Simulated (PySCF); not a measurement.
Settings: PySCF, density fitting, no solvent, no relativity; the PBE0-D3(BJ)/def2-SVP geometry of a molecule is the same in every run. Shieldings use GIAOs. Basis functions per molecule: 235–298 in IGLO-III, 191–240 in def2-TZVP.

Mean 1H shielding (ppm):

```
              molecule  PBE0/IGLO-III  PBE0/def2-TZVP
N#C/C([SiH3])=C/[SiH3]          26.39           26.42
               CNB(O)O          29.21           29.43
         C[C@@H]1COBO1          28.49               ?
               NCB(O)O          29.57           29.81
              CB1OCCO1          28.91           29.06
        CO[Si@H](O)C#N          27.81           27.95
              BC1OCCO1          26.44           26.57
```

**Question.** Predict the missing value of `C[C@@H]1COBO1` from the other molecules.

**Answer.** The basis change moves the other 6 molecules by +0.15 ppm on average (standard deviation 0.07), which puts `C[C@@H]1COBO1` at 28.49 + 0.15 = 28.64 ppm. A straight line through the pairs, y = 1.046x − 1.14, gives 28.66 ppm. The run gave 28.61 ppm: the mean change misses by 0.03, the line by 0.05 ppm.

**Question.** Which of the two rules would one have trusted beforehand?

**Answer.** Leaving out each listed molecule in turn and predicting it from the rest, the mean change misses by 0.063 ppm on average and the line by 0.047; so the fitted line, and for `C[C@@H]1COBO1` it wasn't the closer one.

**Question.** Is the change the same for all, and does it alter the order of the molecules?

**Answer.** Among the 6 molecules with both values given it runs from +0.03 ppm for `N#C/C([SiH3])=C/[SiH3]` to +0.24 ppm for `NCB(O)O`; `C[C@@H]1COBO1` moves by +0.12 ppm, inside this range. The change is of one sign for all of them. No pair among the 6 changes order.

Neither level serves as a reference here, and other classes of molecule may behave otherwise.

Wall-clock times with 11 to 13 atoms in the input: PBE0/def2-TZVP NMR shielding (7 runs), 14 to 50 s each; PBE0/IGLO-III NMR shielding (7 runs), 18 to 66 s each. They ran on one thread of various Arm Neoverse and Intel Xeon processors. This isn't a like-for-like benchmark. The hosts were shared with other jobs.
